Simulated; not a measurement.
# Nudged elastic band run: ClH$_{9}$OSi$_{3}$

The input (input.yaml):

```yaml
crystal:
  periodic: [false, false, false]
  atoms:
    - { symbol: Si, position_ang: [0.170745, -0.069836, -0.115489] }
    - { symbol: Cl, position_ang: [0.278452, -0.324068, 1.982806] }
    - { symbol: Si, position_ang: [2.378711, -0.040022, -0.846641] }
    - { symbol: H, position_ang: [3.105069, -1.300026, -0.469743] }
    - { symbol: H, position_ang: [2.401499, 0.10321, -2.343932] }
    - { symbol: H, position_ang: [3.095062, 1.134584, -0.244701] }
    - { symbol: Si, position_ang: [-1.061582, 1.835694, -0.635067] }
    - { symbol: H, position_ang: [-2.275678, 1.503321, -1.446744] }
    - { symbol: H, position_ang: [-1.373726, 2.630067, 0.594523] }
    - { symbol: H, position_ang: [-0.182893, 2.706076, -1.506999] }
    - { symbol: H, position_ang: [-0.508028, -1.317633, -0.619201] }
    - { symbol: O, position_ang: [-2.582365, 0.287987, 0.922585] }
    - { symbol: H, position_ang: [-2.880792, -0.576575, 0.573046] }
    - { symbol: H, position_ang: [-2.03137, 0.063521, 1.707957] }
basis:
  gaussian: { orbitals: "6-31G*" }
hamiltonian:
  xc: lda
neb:
  order_check: false
  images: 9
  f_tol: 0.03
  max_iterations: 60
  final_atoms:
    - { symbol: Si, position_ang: [-0.46726082, -0.04978888, -0.78003188] }
    - { symbol: Cl, position_ang: [0.33539055, 0.28807398, 2.73639095] }
    - { symbol: Si, position_ang: [1.83328187, -0.18010087, -0.43072568] }
    - { symbol: H, position_ang: [2.16967201, -1.45056063, 0.29292863] }
    - { symbol: H, position_ang: [2.46903649, -0.21702033, -1.79571649] }
    - { symbol: H, position_ang: [2.34799523, 1.01152219, 0.31523751] }
    - { symbol: Si, position_ang: [-1.24074925, 2.14354435, -0.91255843] }
    - { symbol: H, position_ang: [-2.74382208, 2.18297066, -0.98559332] }
    - { symbol: H, position_ang: [-0.7985699, 2.91768426, 0.29347406] }
    - { symbol: H, position_ang: [-0.68992951, 2.790855, -2.15225968] }
    - { symbol: H, position_ang: [-0.85972191, -0.80952496, -2.02168497] }
    - { symbol: O, position_ang: [-1.18862273, -0.86044703, 0.55066539] }
    - { symbol: H, position_ang: [-2.1641572, -0.78873496, 0.61322354] }
    - { symbol: H, position_ang: [-0.46943874, -0.34217277, 1.82905036] }
  initial_path:
    images:
      - { positions_ang: [[0.170745, -0.069836, -0.115489], [0.278452, -0.324068, 1.982806], [2.378711, -0.040022, -0.846641], [3.105069, -1.300026, -0.469743], [2.401499, 0.10321, -2.343932], [3.095062, 1.134584, -0.244701], [-1.061582, 1.835694, -0.635067], [-2.275678, 1.503321, -1.446744], [-1.373726, 2.630067, 0.594523], [-0.182893, 2.706076, -1.506999], [-0.508028, -1.317633, -0.619201], [-2.582365, 0.287987, 0.922585], [-2.880792, -0.576575, 0.573046], [-2.03137, 0.063521, 1.707957]] }
      - { positions_ang: [[0.13674948, -0.05599835, -0.09283783], [0.21974851, -0.26242865, 2.08177871], [2.3227544, -0.02958983, -0.82293041], [2.99660872, -1.31225836, -0.55622716], [2.35483027, 0.22539737, -2.27640299], [3.06555545, 1.04604257, -0.14649272], [-1.0587239, 1.83079972, -0.65547977], [-2.30623707, 1.49750661, -1.37128123], [-1.30575883, 2.67146414, 0.53595691], [-0.22038097, 2.62818258, -1.59116988], [-0.54223606, -1.29245461, -0.59538169], [-2.44232979, 0.22921291, 0.86007551], [-2.78921921, -0.58788353, 0.46481928], [-1.898257, 0.04830744, 1.71797327]] }
      - { positions_ang: [[0.10275396, -0.0421607, -0.07018667], [0.16104503, -0.2007893, 2.18075143], [2.2667978, -0.01915765, -0.79921982], [2.88814845, -1.32449072, -0.64271132], [2.30816153, 0.34758475, -2.20887398], [3.0360489, 0.95750114, -0.04828445], [-1.05586579, 1.82590543, -0.67589253], [-2.33679614, 1.49169221, -1.29581845], [-1.23779166, 2.71286127, 0.47739081], [-0.25786894, 2.55028915, -1.67534075], [-0.57644413, -1.26727622, -0.57156237], [-2.30229459, 0.17043882, 0.79756601], [-2.69764642, -0.59919207, 0.35659255], [-1.76514401, 0.03309389, 1.72798954]] }
      - { positions_ang: [[0.06875844, -0.02832305, -0.0475355], [0.10234154, -0.13914994, 2.27972414], [2.2108412, -0.00872548, -0.77550923], [2.77968817, -1.33672308, -0.72919548], [2.2614928, 0.46977212, -2.14134497], [3.00654235, 0.86895971, 0.04992383], [-1.05300769, 1.82101115, -0.6963053], [-2.36735521, 1.48587782, -1.22035568], [-1.16982449, 2.75425841, 0.41882472], [-0.29535691, 2.47239573, -1.75951163], [-0.61065219, -1.24209783, -0.54774306], [-2.16225938, 0.11166473, 0.73505652], [-2.60607364, -0.6105006, 0.24836583], [-1.63203101, 0.01788033, 1.73800581]] }
      - { positions_ang: [[0.03476292, -0.0144854, -0.02488433], [0.04363806, -0.07751059, 2.37869686], [2.15488461, 0.00170669, -0.75179864], [2.67122789, -1.34895544, -0.81567964], [2.21482407, 0.59195949, -2.07381595], [2.97703581, 0.78041828, 0.14813211], [-1.05014958, 1.81611687, -0.71671807], [-2.39791428, 1.48006342, -1.14489291], [-1.10185732, 2.79565555, 0.36025862], [-0.33284488, 2.3945023, -1.8436825], [-0.64486026, -1.21691945, -0.52392375], [-2.02222417, 0.05289063, 0.67254702], [-2.51450085, -0.62180914, 0.14013911], [-1.49891801, 0.00266678, 1.74802208]] }
      - { positions_ang: [[0.0007674, -0.00064775, -0.00223316], [-0.01506543, -0.01587124, 2.47766957], [2.09892801, 0.01213887, -0.72808805], [2.56276761, -1.3611878, -0.90216381], [2.16815534, 0.71414687, -2.00628694], [2.94752926, 0.69187684, 0.24634039], [-1.04729148, 1.81122258, -0.73713084], [-2.42847335, 1.47424903, -1.06943013], [-1.03389014, 2.83705269, 0.30169253], [-0.37033285, 2.31660888, -1.92785338], [-0.67906832, -1.19174106, -0.50010444], [-1.88218896, -0.00588346, 0.61003753], [-2.42292806, -0.63311767, 0.03191238], [-1.36580502, -0.01254678, 1.75803835]] }
      - { positions_ang: [[-0.09283824, -0.01047597, -0.15779291], [0.05502577, 0.0449178, 2.52941384], [2.04579878, -0.02630908, -0.66861558], [2.48414849, -1.37906237, -0.66314532], [2.22833157, 0.52791343, -1.96417285], [2.82762245, 0.75580591, 0.26011981], [-1.08598303, 1.87768694, -0.77221635], [-2.4915431, 1.61599335, -1.05266277], [-0.9868261, 2.853179, 0.30004883], [-0.43425218, 2.4114581, -1.97273464], [-0.71519904, -1.11529784, -0.80442054], [-1.74347572, -0.17679617, 0.5981631], [-2.37117389, -0.66424113, 0.14817462], [-1.18653176, -0.07847197, 1.77224075]] }
      - { positions_ang: [[-0.18644389, -0.0203042, -0.31335265], [0.12511696, 0.10570685, 2.58115812], [1.99266955, -0.06475703, -0.6091431], [2.40552937, -1.39693693, -0.42412683], [2.2885078, 0.34167999, -1.92205876], [2.70771564, 0.81973498, 0.27389923], [-1.12467459, 1.94415129, -0.80730187], [-2.55461285, 1.75773768, -1.03589541], [-0.93976205, 2.86930531, 0.29840514], [-0.49817152, 2.50630733, -2.0176159], [-0.75132976, -1.03885462, -1.10873665], [-1.60476247, -0.34770889, 0.58628867], [-2.31941971, -0.69536459, 0.26443685], [-1.00725851, -0.14439717, 1.78644316]] }
      - { positions_ang: [[-0.28004953, -0.03013243, -0.46891239], [0.19520816, 0.16649589, 2.6329024], [1.93954032, -0.10320497, -0.54967063], [2.32691025, -1.4148115, -0.18510834], [2.34868403, 0.15544655, -1.87994467], [2.58780884, 0.88366405, 0.28767866], [-1.16336614, 2.01061564, -0.84238739], [-2.61768259, 1.89948201, -1.01912804], [-0.892698, 2.88543163, 0.29676145], [-0.56209085, 2.60115655, -2.06249716], [-0.78746047, -0.9624114, -1.41305276], [-1.46604922, -0.5186216, 0.57441424], [-2.26766554, -0.72648804, 0.38069908], [-0.82798525, -0.21032237, 1.80064556]] }
      - { positions_ang: [[-0.37365517, -0.03996065, -0.62447213], [0.26529936, 0.22728493, 2.68464667], [1.88641109, -0.14165292, -0.49019815], [2.24829113, -1.43268607, 0.05391014], [2.40886026, -0.03078689, -1.83783058], [2.46790203, 0.94759312, 0.30145808], [-1.2020577, 2.07708, -0.87747291], [-2.68075234, 2.04122633, -1.00236068], [-0.84563395, 2.90155794, 0.29511775], [-0.62601018, 2.69600577, -2.10737842], [-0.82359119, -0.88596818, -1.71736886], [-1.32733598, -0.68953432, 0.56253982], [-2.21591137, -0.7576115, 0.49696131], [-0.648712, -0.27624757, 1.81484796]] }
      - { positions_ang: [[-0.46726082, -0.04978888, -0.78003188], [0.33539055, 0.28807398, 2.73639095], [1.83328187, -0.18010087, -0.43072568], [2.16967201, -1.45056063, 0.29292863], [2.46903649, -0.21702033, -1.79571649], [2.34799523, 1.01152219, 0.31523751], [-1.24074925, 2.14354435, -0.91255843], [-2.74382208, 2.18297066, -0.98559332], [-0.7985699, 2.91768426, 0.29347406], [-0.68992951, 2.790855, -2.15225968], [-0.85972191, -0.80952496, -2.02168497], [-1.18862273, -0.86044703, 0.55066539], [-2.1641572, -0.78873496, 0.61322354], [-0.46943874, -0.34217277, 1.82905036]] }
```

Run as:

```bash
$ dft run input.yaml --threads 4 --pin off --max-ram 5120MiB --backend cpu --events-out ev --progress --plain --runs-dir out
```

Output, in part (warnings, iteration lines, the closing report on the highest movable image, with atoms numbered from 0):

```
NEB end point (image 0): max|allowed force component| = 2.511e-2 eV/Å (the criterion of neb.relax_end_points is 1.000e-2)
NEB end point (image 10): max|allowed force component| = 1.853e-2 eV/Å (the criterion of neb.relax_end_points is 1.000e-2)
NEB iter   1: max|band force component| = 9.073e0 eV/Å  barrier→ = 2.7654 eV  barrier← = 2.6728 eV  Δτ_max = 0.2000 Å  (297 SCF iters)
NEB iter   2: max|band force component| = 1.607e0 eV/Å  barrier→ = 1.5532 eV  barrier← = 1.4605 eV  Δτ_max = 0.2000 Å  (276 SCF iters)
NEB iter   3: max|band force component| = 9.494e-1 eV/Å  barrier→ = 1.1978 eV  barrier← = 1.1051 eV  Δτ_max = 0.1999 Å  (254 SCF iters)
NEB iter   4: max|band force component| = 1.012e0 eV/Å  barrier→ = 0.9814 eV  barrier← = 0.8888 eV  Δτ_max = 0.0995 Å  (244 SCF iters)
NEB iter   5: max|band force component| = 3.963e-1 eV/Å  barrier→ = 0.8911 eV  barrier← = 0.7984 eV  CI = image 5  Δτ_max = 0.2000 Å  (245 SCF iters)
NEB iter   6: max|band force component| = 3.408e-1 eV/Å  barrier→ = 0.8244 eV  barrier← = 0.7317 eV  CI = image 5  Δτ_max = 0.1769 Å  (245 SCF iters)
NEB iter   7: max|band force component| = 4.525e-1 eV/Å  barrier→ = 0.7803 eV  barrier← = 0.6876 eV  CI = image 5  Δτ_max = 0.0892 Å  (244 SCF iters)
NEB iter   8: max|band force component| = 3.726e-1 eV/Å  barrier→ = 0.7556 eV  barrier← = 0.6629 eV  CI = image 5  Δτ_max = 0.1777 Å  (246 SCF iters)
NEB iter   9: max|band force component| = 2.345e-1 eV/Å  barrier→ = 0.7037 eV  barrier← = 0.6111 eV  CI = image 5  Δτ_max = 0.1789 Å  (247 SCF iters)
NEB iter  10: max|band force component| = 2.305e-1 eV/Å  barrier→ = 0.6605 eV  barrier← = 0.5678 eV  CI = image 5  Δτ_max = 0.1791 Å  (247 SCF iters)
NEB iter  11: max|band force component| = 2.736e-1 eV/Å  barrier→ = 0.6325 eV  barrier← = 0.5399 eV  CI = image 5  Δτ_max = 0.0893 Å  (243 SCF iters)
NEB iter  12: max|band force component| = 2.291e-1 eV/Å  barrier→ = 0.6181 eV  barrier← = 0.5255 eV  CI = image 5  Δτ_max = 0.0900 Å  (239 SCF iters)
NEB iter  13: max|band force component| = 2.358e-1 eV/Å  barrier→ = 0.6032 eV  barrier← = 0.5106 eV  CI = image 5  Δτ_max = 0.0897 Å  (240 SCF iters)
NEB iter  14: max|band force component| = 2.884e-1 eV/Å  barrier→ = 0.5907 eV  barrier← = 0.4981 eV  CI = image 5  Δτ_max = 0.0895 Å  (241 SCF iters)
NEB iter  15: max|band force component| = 4.488e-1 eV/Å  barrier→ = 0.5878 eV  barrier← = 0.4952 eV  CI = image 5  Δτ_max = 0.0448 Å  (240 SCF iters)
NEB iter  16: max|band force component| = 5.672e-1 eV/Å  barrier→ = 0.5920 eV  barrier← = 0.4993 eV  CI = image 5  Δτ_max = 0.0904 Å  (239 SCF iters)
NEB iter  17: max|band force component| = 5.967e-1 eV/Å  barrier→ = 0.5942 eV  barrier← = 0.5016 eV  CI = image 5  Δτ_max = 0.1273 Å  (243 SCF iters)
NEB iter  18: max|band force component| = 2.116e-1 eV/Å  barrier→ = 0.5893 eV  barrier← = 0.4966 eV  CI = image 5  Δτ_max = 0.1781 Å  (239 SCF iters)
NEB iter  19: max|band force component| = 1.365e-1 eV/Å  barrier→ = 0.5862 eV  barrier← = 0.4936 eV  CI = image 5  Δτ_max = 0.0909 Å  (243 SCF iters)
NEB iter  20: max|band force component| = 1.320e-1 eV/Å  barrier→ = 0.5822 eV  barrier← = 0.4895 eV  CI = image 5  Δτ_max = 0.0664 Å  (246 SCF iters)
NEB iter  21: max|band force component| = 1.186e-1 eV/Å  barrier→ = 0.5796 eV  barrier← = 0.4869 eV  CI = image 5  Δτ_max = 0.1251 Å  (235 SCF iters)
NEB iter  22: max|band force component| = 1.664e-1 eV/Å  barrier→ = 0.5765 eV  barrier← = 0.4839 eV  CI = image 5  Δτ_max = 0.0628 Å  (245 SCF iters)
NEB iter  23: max|band force component| = 1.993e-1 eV/Å  barrier→ = 0.5742 eV  barrier← = 0.4815 eV  CI = image 5  Δτ_max = 0.0314 Å  (240 SCF iters)
NEB iter  24: max|band force component| = 1.343e-1 eV/Å  barrier→ = 0.5722 eV  barrier← = 0.4796 eV  CI = image 5  Δτ_max = 0.0314 Å  (239 SCF iters)
NEB iter  25: max|band force component| = 7.468e-2 eV/Å  barrier→ = 0.5706 eV  barrier← = 0.4780 eV  CI = image 5  Δτ_max = 0.0314 Å  (242 SCF iters)
NEB iter  26: max|band force component| = 4.720e-2 eV/Å  barrier→ = 0.5693 eV  barrier← = 0.4766 eV  CI = image 5  Δτ_max = 0.0314 Å  (220 SCF iters)
NEB iter  27: max|band force component| = 3.356e-2 eV/Å  barrier→ = 0.5677 eV  barrier← = 0.4751 eV  CI = image 5  Δτ_max = 0.0314 Å  (239 SCF iters)
NEB iter  28: max|band force component| = 6.799e-2 eV/Å  barrier→ = 0.5672 eV  barrier← = 0.4746 eV  CI = image 5  Δτ_max = 0.0157 Å  (221 SCF iters)
NEB iter  29: max|band force component| = 8.888e-2 eV/Å  barrier→ = 0.5679 eV  barrier← = 0.4753 eV  CI = image 5  Δτ_max = 0.0157 Å  (231 SCF iters)
NEB iter  30: max|band force component| = 8.480e-2 eV/Å  barrier→ = 0.5682 eV  barrier← = 0.4755 eV  CI = image 5  Δτ_max = 0.0157 Å  (219 SCF iters)
NEB iter  31: max|band force component| = 1.102e-1 eV/Å  barrier→ = 0.5685 eV  barrier← = 0.4758 eV  CI = image 5  Δτ_max = 0.0078 Å  (211 SCF iters)
NEB iter  32: max|band force component| = 1.110e-1 eV/Å  barrier→ = 0.5683 eV  barrier← = 0.4757 eV  CI = image 5  Δτ_max = 0.0078 Å  (194 SCF iters)
NEB iter  33: max|band force component| = 9.526e-2 eV/Å  barrier→ = 0.5680 eV  barrier← = 0.4754 eV  CI = image 5  Δτ_max = 0.0157 Å  (196 SCF iters)
NEB iter  34: max|band force component| = 7.450e-2 eV/Å  barrier→ = 0.5678 eV  barrier← = 0.4752 eV  CI = image 5  Δτ_max = 0.0313 Å  (232 SCF iters)
NEB iter  35: max|band force component| = 3.830e-2 eV/Å  barrier→ = 0.5675 eV  barrier← = 0.4749 eV  CI = image 5  Δτ_max = 0.0313 Å  (223 SCF iters)
NEB iter  36: max|band force component| = 3.154e-2 eV/Å  barrier→ = 0.5673 eV  barrier← = 0.4746 eV  CI = image 5  Δτ_max = 0.0313 Å  (226 SCF iters)
NEB iter  37: max|band force component| = 2.737e-2 eV/Å  barrier→ = 0.5671 eV  barrier← = 0.4745 eV  CI = image 5  Δτ_max = 0.0000 Å  (468 SCF iters)
Total energy: -38195.30365971 eV, -1403.6515197875 hartree
Atom 0 at    -0.261599     0.173336    -0.238446 Å, force    -0.005199    -0.010970     0.004963 eV/Å
Atom 1 at     0.052645     0.566705     2.027142 Å, force    -0.004264     0.002294    -0.004193 eV/Å
Atom 2 at     2.044738    -0.066404    -0.457529 Å, force     0.001902     0.009296     0.008578 eV/Å
Atom 3 at     2.467135    -1.345618     0.213993 Å, force    -0.000125    -0.002990     0.000657 eV/Å
Atom 4 at     2.439794    -0.171495    -1.908774 Å, force    -0.004267    -0.001346    -0.000467 eV/Å
Atom 5 at     2.786196     1.068337     0.186834 Å, force     0.005664    -0.001624    -0.000930 eV/Å
Atom 6 at    -1.102734     2.254603    -0.807769 Å, force    -0.001528    -0.000858    -0.001120 eV/Å
Atom 7 at    -2.525680     2.368622    -0.336428 Å, force     0.001017     0.001277     0.001783 eV/Å
Atom 8 at    -0.289861     3.340077    -0.167661 Å, force     0.001192     0.000450    -0.000579 eV/Å
Atom 9 at    -1.081213     2.433466    -2.301282 Å, force    -0.001481    -0.000513     0.000773 eV/Å
Atom 10 at    -0.707936    -0.795005    -1.342142 Å, force    -0.011993     0.000095     0.003316 eV/Å
Atom 11 at    -1.816690    -0.770628     0.667408 Å, force     0.015414     0.015295    -0.025823 eV/Å
Atom 12 at    -1.897080    -1.708044     0.378975 Å, force     0.003509    -0.002809     0.003175 eV/Å
Atom 13 at    -1.574611    -0.711652     1.638080 Å, force     0.000159    -0.007598     0.009869 eV/Å
Dipole moment:    -0.522989    -0.632115    -0.118771 e Å
```

The forces met the threshold. The profile has 2 maxima (images 5, 9) with wells between them (image 8): this band takes more than one step, which may be the mechanism or a detour left from its start path. A vibrational analysis at the climbing image gives one clearly imaginary mode, 114i cm⁻¹: a first-order saddle point. The orbitals stay closed-shell, which can raise the energy where a bond breaks towards radicals; this wasn't checked here.

Final band (atoms are numbered from 1 in the order of the input):

```
image  path coordinate (Å)  energy (kcal/mol)  Si1–Cl2 (Å)  O12–H14 (Å)  Si1–O12 (Å)
    0                 0.00                0.0         2.12         0.99         2.96
    1                 1.05                1.9         2.12         0.98         2.91
    2                 2.10                3.3         2.11         0.98         2.94
    3                 3.15                3.5         2.12         0.98         2.91
    4                 4.20                8.1         2.14         0.99         2.66
    5                 5.26               13.1         2.32         1.00         2.03
    6                 6.36                7.1         3.03         1.39         1.75
    7                 7.46                2.4         3.52         1.55         1.72
    8                 8.56                2.3         3.61         1.56         1.72
    9                 9.66                2.7         3.79         1.56         1.70
   10                10.76                2.1         3.62         1.56         1.72
```

The run took 5.2 min on 4 threads of Arm Neoverse V2, on a shared host, peak memory 0.18 GiB.
